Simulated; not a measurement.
`O[SiH]([SiH3])[GaH2]` + `PS` → `S[PH][GaH2]` + `O[SiH2][SiH3]` at 500 K and 1 bar (cleavage of the Ga–Si bond).

Program: an electronic-structure code. Geometries: PBE0-D4/def2-TZVP. ΔE: electronic, gas phase. CCSD(T)/CBS adds triple-zeta CCSD(T) − MP2 to the extrapolated MP2 energy (def2 sets, frozen cores). This one scheme is used for every species. For Ga outer-core shells are correlated without core-valence functions, which leaves a few kJ/mol of doubt a bond. Scalar relativity is left out up to krypton. Each species was taken in one conformer, which may not be the lowest. Close contacts that the SMILES don't draw, and that count in the energies: Ga···S 2.53 Å in `S[PH][GaH2]`.

| species | CCSD(T)/CBS energy (Eh) | H − E (kJ/mol) | S (J/(mol·K)) |
| --- | --- | --- | --- |
| `O[SiH]([SiH3])[GaH2]` | -2581.49785 | 217.9 | 476.3 |
| `PS` | -740.51379 | 96.2 | 298.4 |
| `S[PH][GaH2]` | -2665.06354 | 126.1 | 372.3 |
| `O[SiH2][SiH3]` | -656.96789 | 187.7 | 379.8 |

H − E and S are ideal-gas, rigid-rotor, harmonic terms from PBE0-D4/def2-TZVP, for one conformer and one mirror image of each species. 1 Eh = 2625.50 kJ/mol, R = 8.31446 J/(mol·K).

Task: By hand: ΔE, ΔH, ΔS and ΔG.

Result: ΔE = (-2665.06354) + (-656.96789) − (-2581.49785) − (-740.51379) = -0.01979 Eh = -52.0 kJ/mol. Δ(H − E) = 126.1 + 187.7 − 217.9 − 96.2 = -0.3, so ΔH = -52.3 kJ/mol. ΔS = 372.3 + 379.8 − 476.3 − 298.4 = -22.6 J/(mol·K). ΔG = -52.3 − 500 × (-22.6)/1000 = -41.0 kJ/mol.

Task: By hand: the equilibrium constant, and the temperature at which ΔG would vanish if ΔH and ΔS stayed fixed.

Result: log₁₀ K = −ΔG/(RT ln 10) = 4.3. ΔG = 0 at ΔH/ΔS = 2314 K.

ΔH outweighs TΔS. A doubt of 5 kJ/mol in ΔE shifts log₁₀ K by 0.5 here. Other conformers and mirror images would add mixing entropy, several J/(mol·K) or more a flexible species. These are equilibria of isolated gas molecules and say nothing of rates. Largest T1 diagnostic: 0.014 (customary marks: 0.02 for closed shells, 0.045 for open ones).

Wall-clock times of runs on species here (5 to 11 atoms): PBE0-D4/def2-TZVP relaxation (4 runs), 6 to 62 s each; PBE0-D4/def2-TZVP vibrational analysis (4 runs), 20 s to 2.5 min each. They ran on 2 to 4 threads of various AMD EPYC and Arm Neoverse processors. The hosts were shared with other jobs. The program was a development build.
